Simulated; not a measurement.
Isolated molecules relaxed with PBE0-D4/def2-TZVP; ΔE leaves out vibrations. CBS: MP2 limit from def2 TZ/QZ plus the TZ coupled-cluster correction, frozen cores. This one scheme is used for every species. Functionals use def2-TZVPP. For Se outer-core shells are correlated without core-valence functions, which leaves a few kJ/mol of doubt a bond. Scalar relativity is left out up to krypton. Each species was taken in one conformer, which may not be the lowest.

Consider the formal exchange of groups at the Se–Si bond: `B[Se][SiH2]C` + `C=O` → `B[Se]C=O` + `C[SiH3]`.

```
         level  ΔE (kJ/mol)
     r2SCAN-D4         46.2
MP2/def2-TZVPP         61.5
```

Task: What does CCSD(T)/CBS give? (Best estimate.)

Result: The calculation gave: +63.9 kJ/mol. The listed levels differ from it by -17.7, -2.4 kJ/mol.

Largest T1 diagnostic among the species: 0.016.

The D4 term adds +5.9 kJ/mol with B3LYP and +3.5 kJ/mol with PBE0; it sums over pairs of atoms, weighted by their polarisabilities, and B3LYP, whose exchange is more repulsive, gets the larger term. From PBE to PBE0 (25 % exact exchange), in def2-TZVPP and without D4, ΔE moves by +12.3 kJ/mol.

B3LYP here is the variant with VWN-RPA as its local correlation; programs differ in this.

CCSD(T)/CBS has its own doubt, a few kJ/mol and more with outer-core shells, so smaller differences from it don't rank the levels.

Wall-clock times of runs on species here (4 to 11 atoms): PBE0-D4/def2-TZVPP single point (4 runs), 0.35 to 4.1 s each; CCSD(T)/def2-TZVPP single point (4 runs), 1 s to 2.8 min each. They ran on 2 to 4 threads of Arm Neoverse V1 or Arm Neoverse V2 (where recorded). Some hosts were shared, so the times are rough. The program was a development build.
